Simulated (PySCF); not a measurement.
## What builds the third ionisation energy along group 16

Calculated with PySCF 2.14 from differences of total energies of unrestricted determinants, without spin-orbit coupling. Each column adds one step, in eV (sums use unrounded values): valence MP2, valence CCSD, valence triples, then the next inner shell at CCSD(T) (O 1s, S 2s 2p, Se 3s 3p 3d, Te 4s 4p 4d, Po 5s 5p 5d). References (NIST) marked * lie between the lowest fine-structure levels; the others compare directly ((s) semi-empirical, (t) theoretical).

```json
{"element": "O [He] 2s2 2p2 → [He] 2s2 2p1 (ANO-RCC-VTZP, spin-free X2C)", "UHF": "54.596", "+ MP2": "0.347", "+ CCSD": "-0.222", "+ (T)": "0.010", "+ inner shell": "0.017", "sum": "54.748", "reference": "54.936 (s) *"}
{"element": "Se [Ar] 3d10 4s2 4p2 → [Ar] 3d10 4s2 4p1 (ANO-RCC-VTZP, spin-free X2C)", "UHF": "30.998", "+ MP2": "0.382", "+ CCSD": "0.034", "+ (T)": "0.021", "+ inner shell": "0.071", "sum": "31.507", "reference": "31.697 ± 0.019 *"}
{"element": "Te [Kr] 4d10 5s2 5p2 → [Kr] 4d10 5s2 5p1 (ANO-RCC-VTZP, spin-free X2C)", "UHF": "27.071", "+ MP2": "0.324", "+ CCSD": "0.040", "+ (T)": "0.019", "+ inner shell": "0.154", "sum": "27.608", "reference": "27.84 ± 0.04 *"}
{"element": "Po [Xe] 4f14 5d10 6s2 6p2 → [Xe] 4f14 5d10 6s2 6p1 (ANO-RCC-VTZP, spin-free X2C)", "UHF": "25.674", "+ MP2": "0.292", "+ CCSD": "0.036", "+ (T)": "0.014", "+ inner shell": "0.211", "sum": "26.226", "reference": "27.3 ± 0.7 (s) *"}
```

**Question.** Estimate the missing row, S [Ne] 3s2 3p2 → [Ne] 3s2 3p1 (ANO-RCC-VTZP, spin-free X2C).

**Answer.** The calculation gives UHF 34.155; + MP2 0.469; + CCSD 0.047; + (T) 0.031; + inner shell -0.010; sum 34.692. The reference value is 34.86 ± 0.04 (s) *.

What remains against the references is mostly basis incompleteness and, for starred values, spin-orbit coupling.

These are valence bases, so the inner-shell step is incomplete.
